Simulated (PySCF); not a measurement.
# Electron correlation in No⁸⁵⁺ (nobelium, charge +85)

[Ne] 3s2 3p5, 2P determinant. All numbers are calculated (PySCF 2.14, the spin-free X2C one-electron Hamiltonian (Gaussian nucleus), in an uncontracted even-tempered set (16 s from 32 bohr⁻², ratio 2.5; 13 p from 42 bohr⁻², ratio 2.5; 4 d from 160 bohr⁻², ratio 2.7; 4 f from 250 bohr⁻², ratio 2.7)). Frozen: 1s2; 15 electrons correlated; the 18 highest virtual orbitals of each spin left out.

| level | correlation energy (mhartree) |
| --- | --- |
| CCSD | -748.13 |
| (T) | -0.34 |
| CCSD(T) | -748.47 |

Diagnostics: T1 = 0.00011, D1 = 0.0005, largest double amplitude 0.009.

Spin-orbit coupling, absent here, splits the open shell strongly.

Cost of the coupled-cluster step: about 60 core-seconds, for 15 correlated electrons.

Iterations:

```
CC2 = 0
CCSD nocc = (np.int64(8), np.int64(7)), nmo = (84, 84)
frozen orbitals [[0, 85, 86, 87, 88, 89, 90, 91, 92, 93, 94, 95, 96, 97, 98, 99, 100, 101, 102], [0, 85, 86, 87, 88, 89, 90, 91, 92, 93, 94, 95, 96, 97, 98, 99, 100, 101, 102]]
max_cycle = 100
direct = 0
conv_tol = 1e-08
conv_tol_normt = 1e-06
diis_space = 8
diis_start_cycle = 0
Init t2, MP2 energy = -0.741124484572245
Init E_corr(UCCSD) = -0.741124484572245
cycle = 1  E_corr(UCCSD) = -0.747471060750364  dE = -0.00634657618  norm(t1,t2) = 0.0018906
cycle = 2  E_corr(UCCSD) = -0.748076552892295  dE = -0.000605492142  norm(t1,t2) = 0.000168972
cycle = 3  E_corr(UCCSD) = -0.748128064517039  dE = -5.15116247e-05  norm(t1,t2) = 1.65655e-05
cycle = 4  E_corr(UCCSD) = -0.748127804290459  dE = 2.6022658e-07  norm(t1,t2) = 3.69925e-07
cycle = 5  E_corr(UCCSD) = -0.748127801875869  dE = 2.41458964e-09  norm(t1,t2) = 5.21302e-09
UCCSD converged
E(UCCSD) = -26784.42552232742  E_corr = -0.7481278018758694
UCCSD(T) correction = -0.000335348978734877
```

At this charge the one-electron X2C treatment keeps the bare 1/r₁₂, with no two-electron picture change or Breit term. The effect here is smaller than on the frozen 1s shell; and a scalar Hamiltonian misses the large spin-orbit splitting of the p shells, which matters for ns² → np² pairs.
